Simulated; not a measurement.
Calculated with an electronic-structure code (gas phase, PBE0-D4/def2-TZVP geometries, no zero-point term in ΔE). CBS: MP2 limit from def2 TZ/QZ plus the TZ coupled-cluster correction, frozen cores. This one scheme is used for every species. DFT in def2-TZVPP. B3LYP here is the variant with VWN-RPA as its local correlation; programs differ in this. Scalar relativity is left out up to krypton. One conformer a species, not always the lowest.

Consider the ligand exchange at a B–C bond: `[F][Zn][CH2]BCl` + CH₃OH → `COBCl` + `[CH3][Zn][F]`.

```
             level  ΔE (kcal/mol)  difference from CCSD(T)/CBS
            PBE-D4          -25.5                         -0.1
         r2SCAN-D4          -26.3                         -0.9
           PBE0-D4          -24.9                          0.5
          B3LYP-D4          -27.1                         -1.7
           ωB97X-V          -26.4                         -1.0
           ωB97M-V          -26.4                         -1.0
            B2PLYP          -27.3                         -1.9
               PBE          -26.0                         -0.6
            r2SCAN          -26.4                         -1.0
              PBE0          -25.3                          0.1
             B3LYP          -27.9                         -2.5
     HF/def2-TZVPP          -27.2                         -1.8
    MP2/def2-TZVPP          -25.4                          0.0
SCS-MP2/def2-TZVPP          -26.0                         -0.6
   CCSD/def2-TZVPP          -25.8                         -0.4
CCSD(T)/def2-TZVPP          -25.6                         -0.2
     HF/def2-QZVPP          -27.3                         -1.9
    MP2/def2-QZVPP          -25.4                          0.0
SCS-MP2/def2-QZVPP          -26.0                         -0.6
      HF/CBS(def2)          -27.3                         -1.9
     MP2/CBS(def2)          -25.3                          0.1
    CCSD/CBS(def2)          -25.6                         -0.2
       CCSD(T)/CBS          -25.4                            0
```

Largest T1 diagnostic among the species: 0.016.

In def2-TZVPP, CCSD(T) changes the Hartree–Fock value by +1.6 kcal/mol (the triples alone add +0.2 kcal/mol) and MP2 by +1.8 kcal/mol. The D4 term adds +0.9 kcal/mol with B3LYP and +0.4 kcal/mol with PBE0; it sums over pairs of atoms, weighted by their polarisabilities, and B3LYP, whose exchange is more repulsive, gets the larger term.

Wall times of runs on species here (6 to 8 atoms): PBE0-D4/def2-TZVPP single point (4 runs), 0.75 to 4 s each on 2 to 4 threads; B3LYP-D4/def2-TZVPP single point (4 runs), 1.1 to 6.5 s each on 2 to 4 threads; B97M-V/def2-TZVPP single point (3 runs), 2 to 6 s each on 2 to 4 threads; PBE0-D4/def2-TZVP relaxation (4 runs), 5.5 to 38 s each on 2 to 4 threads; CCSD(T)/def2-TZVPP single point (2 runs), 6.5 to 38 s each on 2 threads; CCSD(T)/def2-QZVPP single point, 87 s on 2 threads. They ran on Arm Neoverse V1 or Intel Xeon 6975P-C (where recorded). Some hosts were shared, and the program was a development build.
